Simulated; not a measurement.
The inner images of a band of C2H7B + H2S (13 atoms, charge 0, multiplicity 1) are given out of order.

Computed with RKS B3LYP-D4/6-31G* in the program.

Image 0:

```xyz
13
Properties=species:S:1:pos:R:3
B 0.049 -0.117 0.016
H 0.071 -0.583 1.127
C 1.404 -0.096 -0.805
H 1.543 -1.109 -1.219
H 1.396 0.588 -1.663
H 2.299 0.107 -0.203
C -1.347 -0.050 -0.732
H -1.548 -1.061 -1.124
H -2.198 0.195 -0.085
H -1.359 0.625 -1.596
S 0.118 2.307 0.943
H 1.159 2.126 1.782
H -0.795 2.134 1.920
```

Image 6:

```xyz
13
Properties=species:S:1:pos:R:3
B 0.001 0.869 -0.431
H -0.143 -1.080 2.602
C 1.365 0.153 -0.756
H 1.269 -0.938 -0.680
H 1.624 0.359 -1.807
H 2.216 0.468 -0.143
C -1.371 0.300 -0.959
H -1.590 -0.638 -0.428
H -2.233 0.962 -0.826
H -1.301 0.033 -2.022
S -0.083 2.392 0.552
H 1.228 2.546 0.844
H -0.192 -0.362 2.415
```

Task: Put them in order from the first end to the last, with their energies above the first end.
A.
```xyz
13
Properties=species:S:1:pos:R:3
B -0.033 0.269 0.058
H -0.101 -0.346 1.199
C 1.396 0.009 -0.581
H 1.479 -1.036 -0.909
H 1.544 0.639 -1.467
H 2.233 0.199 0.102
C -1.407 0.049 -0.710
H -1.515 -1.006 -0.995
H -2.295 0.318 -0.126
H -1.430 0.640 -1.633
S -0.129 2.243 0.864
H 1.185 2.377 1.149
H -0.135 0.711 1.409
```
B.
```xyz
13
Properties=species:S:1:pos:R:3
B -0.023 -0.145 -0.002
H -0.063 -0.620 1.105
C 1.382 -0.083 -0.726
H 1.578 -1.087 -1.138
H 1.421 0.613 -1.573
H 2.223 0.133 -0.056
C -1.376 -0.055 -0.815
H -1.582 -1.065 -1.206
H -2.249 0.215 -0.208
H -1.334 0.614 -1.683
S -0.050 2.322 1.044
H 1.258 2.396 1.368
H -0.394 1.827 2.249
```
C.
```xyz
13
Properties=species:S:1:pos:R:3
B -0.012 0.680 -0.220
H -0.151 -0.540 1.644
C 1.381 0.042 -0.587
H 1.349 -1.035 -0.795
H 1.682 0.536 -1.524
H 2.183 0.232 0.135
C -1.385 0.123 -0.760
H -1.399 -0.963 -0.910
H -2.258 0.399 -0.158
H -1.528 0.579 -1.751
S -0.091 2.352 0.566
H 1.200 2.464 0.950
H -0.182 0.196 1.773
```
D.
```xyz
13
Properties=species:S:1:pos:R:3
B -0.042 -0.105 0.007
H -0.092 -0.554 1.130
C 1.382 -0.040 -0.658
H 1.580 -1.057 -1.036
H 1.459 0.639 -1.515
H 2.196 0.179 0.044
C -1.404 -0.006 -0.771
H -1.629 -1.029 -1.116
H -2.253 0.290 -0.143
H -1.382 0.638 -1.656
S -0.100 2.425 1.119
H 1.245 2.455 1.205
H -0.171 1.229 1.752
```
E.
```xyz
13
Properties=species:S:1:pos:R:3
B 0.000 0.811 -0.364
H -0.188 -0.910 2.185
C 1.377 0.106 -0.667
H 1.278 -0.982 -0.753
H 1.745 0.465 -1.640
H 2.162 0.326 0.066
C -1.376 0.215 -0.847
H -1.408 -0.874 -0.723
H -2.260 0.645 -0.364
H -1.479 0.402 -1.927
S -0.076 2.419 0.480
H 1.241 2.611 0.719
H -0.226 -0.168 2.196
```

Result: B (+0.01 eV), D (+0.14 eV), A (+0.74 eV), C (-0.35 eV), E (-0.69 eV).

Run time: 6.2 min on 2 threads of AMD EPYC 7571, on a shared host, peak memory 0.2 GiB.
